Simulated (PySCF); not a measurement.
Isomers of C4H9NO2Si, mass 131.040 u with the commonest isotopes. Method: wB97X-D/def2-SVPD in PySCF (dipole) on a GFN2-xTB geometry, gas phase. One conformer each, none proved a minimum here; rigid rotors.

Question: Order these by rotational constant C, largest first.
A. `[CH3:1]/[C:2]([CH:3]=[O:4])=[N:5]/[CH2:6][O:7][SiH3:8]` with C1–C2–C3–O4 75°, C2–N5–C6–O7 -2°, N5–C6–O7–Si8 178°
B. `[CH3:1][O:2][SiH2:3]/[N:4]=[C:5](/[CH3:6])[CH:7]=[O:8]` with C1–O2–Si3–N4 58°, O2–Si3–N4–C5 163°, N4–C5–C7–O8 5°
C. `[CH3:1][C@H:2]1[O:3][SiH2:4][CH2:5][NH:6][C:7]1=[O:8]` with C1–C2–O3–Si4 76°, C2–O3–Si4–C5 18°, O3–Si4–C5–N6 20°, Si4–C5–N6–C7 -33°
D. `[CH2:1]=[C:2]([O:3][SiH3:4])[C:5](=[O:6])[NH:7][CH3:8]` with C1–C2–O3–Si4 0°, C1–C2–C5–O6 0°, C2–C5–N7–C8 180°

Answer: C (1226 MHz), A (844.5 MHz), B (799.0 MHz), D (768.4 MHz).

Question: Order these by radius of gyration √(Σ m r²/M), largest first.
A. `[CH2:1]=[C:2]([O:3][SiH3:4])[C:5](=[O:6])[NH:7][CH3:8]` with C1–C2–O3–Si4 0°, C1–C2–C5–O6 0°, C2–C5–N7–C8 180°
B. `[CH3:1]/[C:2]([CH:3]=[O:4])=[N:5]/[CH2:6][O:7][SiH3:8]` with C1–C2–C3–O4 75°, C2–N5–C6–O7 -2°, N5–C6–O7–Si8 178°
C. `[CH3:1][C@H:2]1[O:3][SiH2:4][CH2:5][NH:6][C:7]1=[O:8]` with C1–C2–O3–Si4 76°, C2–O3–Si4–C5 18°, O3–Si4–C5–N6 20°, Si4–C5–N6–C7 -33°
D. `[CH3:1][O:2][SiH2:3]/[N:4]=[C:5](/[CH3:6])[CH:7]=[O:8]` with C1–O2–Si3–N4 58°, O2–Si3–N4–C5 163°, N4–C5–C7–O8 5°

Answer: A (2.248 Å), D (2.214 Å), B (2.162 Å), C (1.873 Å).

Question: Order these by rotational constant A, smallest first.
A. `[CH3:1]/[C:2]([CH:3]=[O:4])=[N:5]/[CH2:6][O:7][SiH3:8]` with C1–C2–C3–O4 75°, C2–N5–C6–O7 -2°, N5–C6–O7–Si8 178°
B. `[CH3:1][C@H:2]1[O:3][SiH2:4][CH2:5][NH:6][C:7]1=[O:8]` with C1–C2–O3–Si4 76°, C2–O3–Si4–C5 18°, O3–Si4–C5–N6 20°, Si4–C5–N6–C7 -33°
C. `[CH2:1]=[C:2]([O:3][SiH3:4])[C:5](=[O:6])[NH:7][CH3:8]` with C1–C2–O3–Si4 0°, C1–C2–C5–O6 0°, C2–C5–N7–C8 180°

Answer: B (2584 MHz), C (3153 MHz), A (3262 MHz).

```tsv
SMILES	point group	Ia (u·Å²)	Ib (u·Å²)	Ic (u·Å²)	κ	μa (D)	μb (D)	μc (D)
C=C(O[SiH3])C(=O)NC	Cs	160.31	506.36	657.69	-0.81	2.50	2.88	0.01
C/C(C=O)=N/CO[SiH3]	C1	154.91	471.42	598.40	-0.81	0.76	1.58	1.44
C[C@H]1O[SiH2]CNC1=O	C1	195.58	311.96	412.06	-0.42	3.22	0.99	2.13
CO[SiH2]/N=C(/C)C=O	C1	162.56	489.19	632.54	-0.80	2.93	2.33	0.57
```

Run times: 4 timed runs behind this (TDDFT wB97X-D/def2-SVPD; inputs of 17 atoms) took 74 s to 2 min of wall time each, on one thread of Arm Neoverse N1 or Arm Neoverse V1. The hosts were shared with other jobs, which can slow a run.
